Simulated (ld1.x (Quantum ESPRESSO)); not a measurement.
zinc: TM pseudisation with PBE, fully relativistic reference atom.

| Quantity | Value |
| --- | --- |
| Element | Zn |
| Generator | ld1.x (Quantum ESPRESSO) 7.5 |
| Type | norm-conserving Troullier–Martins (Kleinman–Bylander form) |
| Functional | PBE |
| Relativity | fully relativistic |
| Frozen core | [Ar] |
| Valence charge | 12 |
| Reference configuration | 3d10 4s2 4p0 |
| Partial waves | 4p (bound, empty): rc 0.70 bohr; 3d (bound): rc 0.80 bohr; 4s (bound): rc 1.50 bohr |
| Local potential | the s channel |
| Core correction | Bessel-smoothed model core inside 0.65 bohr |

Open shells are filled in proportion to 2j + 1 (rel_dist='average').

All-electron outer shells of the reference configuration (PBE, scalar-relativistic, ld1.x):

| shell | level (eV) | outermost node (bohr) | outermost maximum (bohr) |
| --- | --- | --- | --- |
| 3s | -129.23 | 0.28 | 0.59 |
| 3p | -83.40 | 0.25 | 0.59 |
| 3d | -10.14 | – | 0.57 |
| 4s | -5.98 | 0.85 | 2.09 |
| 4p | -1.12 | 0.92 | 3.08 |

(1) Does this generation succeed?

Results:

(1) No. ld1.x (Quantum ESPRESSO) 7.5 stopped with "run_pseudo: Errors in PS-KS equation": the pseudo-atom solver did not find the valence states with the expected number of nodes, which is the usual sign of a ghost state. The 4p radius of 0.70 bohr lies inside the outermost node of the all-electron wave at 0.92 bohr.

Cost: the calculation behind this lasted 0.59 s of wall time on one thread (processor not recorded).
